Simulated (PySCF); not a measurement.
**Effect of structural changes**

The calculation used TDA CAM-B3LYP/aug-cc-pVDZ excited states, vertical, gas phase in PySCF 2.14.0. Geometry: PBE0-D3(BJ)/def2-SVP.

Each molecule in one low-energy conformer.

Task: Order by vertical S1–T1 gap, lowest first.
A. C=C/C=C/C=C/C=C/[SiH3]
B. C=C/C=C/C=C/C=C/F
C. C=C/C=C/C=C/C=C/N

Result: C (2.17 eV), A (2.29 eV), B (2.44 eV).

All values:
| molecule | change | S1 (eV) | S1 from | f(S1) | T1 (eV) | T1 from | S1 − T1 (eV) | S0–T1 spin-orbit coupling (cm⁻¹) | S1–T1 spin-orbit coupling (cm⁻¹) |
| --- | --- | --- | --- | --- | --- | --- | --- | --- | --- |
| C=C/C=C/C=C/C=C/[SiH3] | H replaced by SiH3 | 4.37 | HOMO→LUMO | 2.453 | 2.08 | HOMO→LUMO | 2.29 | 0.02 | 0.00 |
| C=C/C=C/C=C/C=C/F | H replaced by F | 4.56 | HOMO→LUMO | 2.225 | 2.12 | HOMO→LUMO | 2.44 | 0.01 | 0.00 |
| C=C/C=C/C=C/C=C/N | H replaced by NH2 | 4.18 | HOMO→LUMO+1 | 0.328 | 2.01 | HOMO→LUMO | 2.17 | 0.18 | 1.11 |

Timing: 3 timed runs behind this (inputs of 18 to 21 atoms) took 79 s to 1.7 min of wall time each, on one thread of Arm Neoverse V1 or Arm Neoverse V2. The hosts were shared with other jobs.
